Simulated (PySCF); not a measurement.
Isomers of C8H10N2, one GFN2-xTB conformer each. Single-point energies are computed at PBE0/pcSseg-1 (PySCF, gas phase, no added dispersion term), electronic only.

Question: Rank them by PBE0/pcSseg-1 energy, lowest first (kcal/mol).
A. `[CH:1]#[C:2][CH2:3][N:4]1[CH2:5][CH2:6][C:7]([CH:8]=[CH2:9])=[N:10]1` with C2–C3–N4–C5 67°, C6–C7–C8–C9 0°
B. `[CH2:1]=[CH:2][CH2:3][n:4]1[n:5][cH:6][cH:7][c:8]1[CH:9]=[CH2:10]` with C1–C2–C3–N4 -137°, C2–C3–N4–N5 -111°, C7–C8–C9–C10 -2°
C. `[CH2:1]=[CH:2][c:3]1[cH:4][cH:5][n:6][n:7]1[CH:8]1[CH2:9][CH2:10]1` with C1–C2–C3–C4 1°, N6–N7–C8–C9 -26°
D. `[CH:1]#[C:2][CH2:3][n:4]1[n:5][cH:6][c:7]([CH3:8])[c:9]1[CH3:10]` with C2–C3–N4–N5 -110°
E. `[N:1]#[C:2][C@H:3]1[CH2:4][CH2:5][C@H:6]([C:7]#[N:8])[CH2:9][CH2:10]1` with C2–C3–C4–C5 65°, C3–C4–C5–C6 57°, C4–C5–C6–C7 65°, C5–C6–C9–C10 57°
F. `[CH3:1][c:2]1[cH:3][n:4][n:5][cH:6][c:7]1[CH:8]1[CH2:9][CH2:10]1` with C6–C7–C8–C9 -93°
G. `[H]/[N:2]=[CH:3]\[C@@H:4]1[C@H:5]2[CH:6]=[CH:7][C@@H:8](/[CH:9]=[N:10]/[H])[C@@H:12]12` with N2–C3–C4–C5 -148°, C7–C8–C9–N10 18°

Answer: E (0.0), F (29.8), B (31.5), C (33.0), D (44.6), G (45.3), A (74.4).

As drawn, the lowest has a C≡N group, which the highest lacks; the highest has a C≡C bond, a C=N bond and an N–N linkage, which the lowest lacks. Neighbours under 2.5 kcal/mol apart (Cc1cnncc1C1CC1 and C=CCn1nccc1C=C; C=CCn1nccc1C=C and C=Cc1ccnn1C1CC1; C#CCn1ncc(C)c1C and [H]/N=C\[C@@H]1[C@H]2C=C[C@@H](/C=N/[H])[C@H]21) can change places with a better method, another conformer or zero-point energy. GFN2-xTB itself gives, in the same order: 0.0, 1.6, 8.8, 2.5, 9.8, 33.5, 41.5. Both levels put the same isomer lowest; measured from each level's own lowest isomer, the values differ by up to 34.8 kcal/mol (C#CCn1ncc(C)c1C: 9.8 against 44.6).

Question: Which frontier levels, dipoles and rotational constants go with these structures?

Answer: 
```
                                         SMILES  HOMO (eV, PBE0/pcSseg-1)  LUMO (eV)  dipole (D)       A, B, C (MHz)
                       N#C[C@H]1CC[C@H](C#N)CC1                     -9.23       0.39        0.01  2853, 954.0, 908.9
                                 Cc1cnncc1C1CC1                     -6.39      -1.15        5.32   2358, 1137, 813.1
                                 C=CCn1nccc1C=C                     -6.43      -0.89        2.09   1799, 1213, 767.3
                                C=Cc1ccnn1C1CC1                     -6.41      -0.90        2.01   2078, 1218, 807.5
                                C#CCn1ncc(C)c1C                     -6.50       0.46        2.59  2503, 978.4, 806.0
[H]/N=C\[C@@H]1[C@H]2C=C[C@@H](/C=N/[H])[C@H]21                     -6.80      -0.24        3.03   2063, 1115, 861.8
                              C#CCN1CCC(C=C)=N1                     -5.63      -0.76        2.05  4750, 648.3, 596.1
```

Time and hardware: 7 timed runs behind this (PBE0/pcSseg-1 NMR shielding; inputs of 20 atoms) took 42 s to 2 min of wall time each (median 57 s), on one thread of Arm Neoverse V1 (where recorded). Some hosts were shared, so the times are rough.
